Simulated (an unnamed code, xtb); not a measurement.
## Relative energy of two isomers of C3H5NOSSi

Structure X is `[SiH3]Oc1ccns1`, a singlet and structure Y is `[SiH3]Sc1cocn1`, a singlet. Both are isolated molecules in the gas phase, relaxed with r2SCAN-D4/def2-SVP; the shapes shown needn't be the lowest conformers.

X (Å):

```yaml
atoms:
  - { symbol: C, position_ang: [-0.8209, 1.3805, 0.6146] }
  - { symbol: C, position_ang: [-0.8182, 0.6050, -0.5315] }
  - { symbol: C, position_ang: [0.1252, 1.1267, -1.4572] }
  - { symbol: N, position_ang: [0.8082, 2.1994, -1.1049] }
  - { symbol: O, position_ang: [-1.5360, 1.2716, 1.7379] }
  - { symbol: S, position_ang: [0.3354, 2.6665, 0.4313] }
  - { symbol: Si, position_ang: [-2.6907, 0.0697, 2.0558] }
  - { symbol: H, position_ang: [-3.1940, 0.3801, 3.4148] }
  - { symbol: H, position_ang: [-2.0380, -1.2688, 2.0042] }
  - { symbol: H, position_ang: [-3.7764, 0.1451, 1.0379] }
  - { symbol: H, position_ang: [-1.4462, -0.2730, -0.6965] }
  - { symbol: H, position_ang: [0.3223, 0.6955, -2.4454] }
```

Y (Å):

```yaml
atoms:
  - { symbol: C, position_ang: [-0.0619, -0.1213, 1.9650] }
  - { symbol: C, position_ang: [0.9200, -0.0834, 2.9199] }
  - { symbol: C, position_ang: [1.4209, -1.5353, 1.4088] }
  - { symbol: N, position_ang: [0.2823, -1.0591, 1.0079] }
  - { symbol: O, position_ang: [1.8718, -0.9966, 2.5552] }
  - { symbol: S, position_ang: [-1.5478, 0.8104, 1.8633] }
  - { symbol: Si, position_ang: [-2.3123, -0.0345, 0.0180] }
  - { symbol: H, position_ang: [-1.4252, 0.2473, -1.1421] }
  - { symbol: H, position_ang: [-2.5995, -1.4888, 0.1397] }
  - { symbol: H, position_ang: [-3.5911, 0.7201, -0.1315] }
  - { symbol: H, position_ang: [1.0886, 0.4759, 3.8349] }
  - { symbol: H, position_ang: [2.0390, -2.2995, 0.9395] }
```

Q: Estimate E(Y) − E(X) at the level CCSD(T)/def2-SVP + ΔMP2/def2-TZVPP.

A: Not settled: CCSD(T)/def2-SVP + ΔMP2/def2-TZVPP gives E(Y) − E(X) = +0.410 eV, but this leans on the basis-set step: CCSD(T) alone gives +0.037 eV.

The same difference at several levels:

```tsv
level	geometry	E(Y) − E(X) (eV)	departure from the last row (eV)	job, with rough time for the two
GFN2-xTB	GFN2-xTB	+0.496	+0.086	optimisation
HF/STO-3G	GFN2-xTB	−0.344	−0.754	single point, 0.38 s
r2SCAN-D4/def2-SVP//GFN2-xTB	GFN2-xTB	+0.061	−0.349	single point, 3.5 s
r2SCAN-D4/def2-SVP	r2SCAN-D4/def2-SVP	+0.080	−0.330	optimisation, 41 s
HF/def2-SVP	r2SCAN-D4/def2-SVP	+0.025	−0.385	part of the CCSD(T) run
MP2/def2-SVP	r2SCAN-D4/def2-SVP	+0.089	−0.321	part of the CCSD(T) run
CCSD(T)/def2-SVP	r2SCAN-D4/def2-SVP	+0.037	−0.373	single point
CCSD(T)/def2-SVP + ΔMP2/def2-TZVPP	r2SCAN-D4/def2-SVP	+0.410		single point, 45 s
```

As drawn, Y has 1 S–Si, 1 C–S, 2 C∷O, 1 C∷N in place of 1 O–Si, 1 C–O, 1 C∷C, 1 N∷S, 1 C∷S (∷ is an aromatic bond).

HF/STO-3G puts the two in the other order. The largest departure from CCSD(T)/def2-SVP + ΔMP2/def2-TZVPP is that of HF/STO-3G, 0.754 eV. The last row adds to CCSD(T) the change of the MP2 difference between the two basis sets, here +0.373 eV, a large step that makes the value less sure.

With thermal terms from frequencies at re-optimised GFN2-xTB minima (ideal gas, soft modes damped towards free rotors, one conformer each, 298.15 K, 1 atm): on the last row, ΔE + ΔZPE = +0.441, ΔH = +0.436, ΔG = +0.452 eV.

The correlated steps freeze 15 core orbitals. Codes used: unnamed code, xtb 6.7.1; the last row on 4 threads of Arm Neoverse V1 on a shared host.
